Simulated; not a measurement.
Reactions of CH4F3NSi, SMILES `CN[Si](F)(F)F`.

Program: an electronic-structure code. Geometries: PBE0-D4/def2-TZVP. ΔE: electronic, gas phase. CCSD(T)/CBS adds triple-zeta CCSD(T) − MP2 to the extrapolated MP2 energy (def2 sets, frozen cores). This one scheme is used for every species. For Se outer-core shells are correlated without core-valence functions, which leaves a few kJ/mol of doubt a bond. Scalar relativity is left out up to krypton. One conformer a species, not always the lowest.

(1) Order these by ΔE at CCSD(T)/CBS, lowest first. (Estimate.)
A. `CN[Si](F)(F)F` + NH₃ → `N[Si](F)(F)F` + CH₃NH₂
B. `CN[Si](F)(F)F` + H₂S → `F[Si](F)(F)S` + CH₃NH₂
C. `CN[Si](F)(F)F` + `CBC=[Se]` → `CB[Si](F)(F)F` + `CNC=[Se]`
D. `CN[Si](F)(F)F` + `O[SiH2][SeH]` → `C[Se][SiH2]O` + `N[Si](F)(F)F`
E. `CN[Si](F)(F)F` + `C=C` → `C=C[Si](F)(F)F` + CH₃NH₂
F. `CN[Si](F)(F)F` + `CO[SiH2][AlH][CH3]` → `CN[Si](F)(F)OC` + `[CH3][AlH][SiH2]F`

Largest T1 diagnostic: 0.018, for `CBC=[Se]`.

Results:

(1) D (-0.32 eV), F (-0.06 eV), A (+0.04 eV), B (+0.23 eV), E (+0.66 eV), C (+0.79 eV).

Wall-clock times of runs on species here: PBE0-D4/def2-TZVP vibrational analysis (12 runs), 2.9 s to 3.2 min each. They ran on 2 to 4 threads of various AMD EPYC, Arm Neoverse and Intel Xeon processors (where recorded). Some shared hosts; development build.
